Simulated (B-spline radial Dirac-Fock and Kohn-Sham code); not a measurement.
Calculated with a B-spline atomic structure program, using Dirac-Fock ΔSCF + Breit + QED. Free neutral atoms.

Question: Order these X-ray lines by photon energy, lowest first.
A. Mo Lβ3
B. Nb Lβ7
C. Gd Mγ
D. Tl Mα2
E. Pa Mζ1
F. Am Mζ1

Answer: C (1402.4 eV), D (2268.2 eV), B (2371.4 eV), E (2431.1 eV), A (2476.2 eV), F (2723.1 eV).
